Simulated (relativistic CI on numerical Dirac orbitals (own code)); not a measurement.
**Inner-shell lines of Fr LXXVII**

Method of calculation: Dirac-Coulomb-Breit CI, separate exchange-only KLI orbitals for each configuration, model QED (radiative potential, 1s self-energy scaled to tabulated hydrogen-like ionisation energies), valence Slater integrals scaled by 0.9 (own radial code, finite nucleus).

Configurations in the expansion (outside the closed core 1s2 2s2): 2p6 3s, 2p5 3s2, 2p5 3s 3d, 2p5 3s 4s, 2p5 3s 3p, 2p6 3p, 2p5 3p 4s. Levels of other configurations are missing.

The table holds the strongest lines. The upper levels have an inner-shell vacancy. Auger decay, open to those above the ionisation limit, is not computed, and radiative decays to configurations outside the model are missing too. Absolute energies can be off by a few tenths of a per cent, and at this charge the scaling can make term splittings too narrow, so close lines can change order. LS names give the leading component, which can be well under half, for lower levels too. Brackets number the levels in order of energy.

```
 E (eV)                   Upper               Lower   A (s⁻¹)  gA (s⁻¹)
11440.9    2p5 3s 3p 4P_3/2 [5]  2p6 3p 2P°_1/2 [2]  5.80e+13  2.32e+14
11449.6   2p5 3s 3p 2P_3/2 [10]  2p6 3p 2P°_3/2 [3]  1.79e+14  7.16e+14
11457.3   2p5 3s 3p 4P_5/2 [11]  2p6 3p 2P°_3/2 [3]  1.41e+14  8.46e+14
11464.3    2p5 3s 3p 2D_3/2 [7]  2p6 3p 2P°_1/2 [2]  2.60e+14  1.04e+15
11467.7    2p5 3s 3p 2P_1/2 [8]  2p6 3p 2P°_1/2 [2]  3.20e+14  6.40e+14
11470.2   2p5 3s 3p 2P_1/2 [12]  2p6 3p 2P°_3/2 [3]  2.70e+14  5.40e+14
11485.7     2p5 3s2 2P°_3/2 [4]   2p6 3s 2S_1/2 [1]  2.61e+14  1.04e+15
11490.8   2p5 3s 3p 2D_5/2 [13]  2p6 3p 2P°_3/2 [3]  1.77e+14  1.06e+15
11500.1   2p5 3s 3p 2P_3/2 [14]  2p6 3p 2P°_3/2 [3]  1.42e+14  5.67e+14
11545.3   2p5 3s 3p 2S_1/2 [15]  2p6 3p 2P°_3/2 [3]  7.07e+13  1.41e+14
12708.9  2p5 3s 3d 4P°_3/2 [17]   2p6 3s 2S_1/2 [1]  2.18e+14  8.71e+14
12721.1  2p5 3s 3d 2P°_1/2 [20]   2p6 3s 2S_1/2 [1]  3.51e+14  7.02e+14
12727.4  2p5 3s 3d 2D°_3/2 [22]   2p6 3s 2S_1/2 [1]  4.67e+13  1.87e+14
12938.3  2p5 3s 3d 2P°_3/2 [29]   2p6 3s 2S_1/2 [1]  5.59e+15  2.24e+16
12944.3  2p5 3s 3d 2P°_1/2 [30]   2p6 3s 2S_1/2 [1]  5.48e+15  1.10e+16
14414.8   2p5 3s 3p 4P_3/2 [35]  2p6 3p 2P°_3/2 [3]  3.36e+13  1.34e+14
14416.4   2p5 3s 3p 2D_5/2 [36]  2p6 3p 2P°_3/2 [3]  9.31e+13  5.59e+14
14421.4   2p5 3s 3p 4D_3/2 [33]  2p6 3p 2P°_1/2 [2]  9.33e+13  3.73e+14
14452.4    2p5 3s2 2P°_1/2 [31]   2p6 3s 2S_1/2 [1]  1.39e+14  2.79e+14
14459.3   2p5 3s 3p 2D_3/2 [37]  2p6 3p 2P°_3/2 [3]  6.06e+13  2.42e+14
14460.1   2p5 3s 3p 2P_1/2 [38]  2p6 3p 2P°_3/2 [3]  8.98e+13  1.80e+14
14477.0   2p5 3s 3p 4P_1/2 [34]  2p6 3p 2P°_1/2 [2]  7.31e+13  1.46e+14
15699.6  2p5 3s 3d 4D°_1/2 [41]   2p6 3s 2S_1/2 [1]  3.62e+15  7.25e+15
15706.3  2p5 3s 3d 2P°_3/2 [42]   2p6 3s 2S_1/2 [1]  3.61e+15  1.44e+16
16352.0   2p5 3p 4s 2D_3/2 [53]  2p6 3p 2P°_1/2 [2]  1.13e+14  4.53e+14
16352.4   2p5 3p 4s 2P_1/2 [54]  2p6 3p 2P°_1/2 [2]  1.20e+14  2.40e+14
16357.8   2p5 3p 4s 2P_3/2 [56]  2p6 3p 2P°_3/2 [3]  3.34e+13  1.34e+14
16359.9  2p5 3s 4s 2P°_3/2 [48]   2p6 3s 2S_1/2 [1]  8.19e+13  3.28e+14
16360.8   2p5 3p 4s 2P_1/2 [57]  2p6 3p 2P°_3/2 [3]  7.60e+13  1.52e+14
16361.5   2p5 3p 4s 2D_5/2 [58]  2p6 3p 2P°_3/2 [3]  1.08e+14  6.47e+14
16365.6  2p5 3s 4s 2P°_1/2 [49]   2p6 3s 2S_1/2 [1]  1.01e+14  2.02e+14
16375.9   2p5 3p 4s 2P_3/2 [60]  2p6 3p 2P°_3/2 [3]  8.58e+13  3.43e+14
19314.3   2p5 3p 4s 4D_3/2 [66]  2p6 3p 2P°_1/2 [2]  3.67e+13  1.47e+14
19328.6  2p5 3s 4s 4P°_3/2 [63]   2p6 3s 2S_1/2 [1]  3.27e+13  1.31e+14
19332.5   2p5 3p 4s 2D_5/2 [69]  2p6 3p 2P°_3/2 [3]  3.64e+13  2.18e+14
```

Cost: the calculation behind this took 0.33 s of wall time on one thread (processor not recorded).
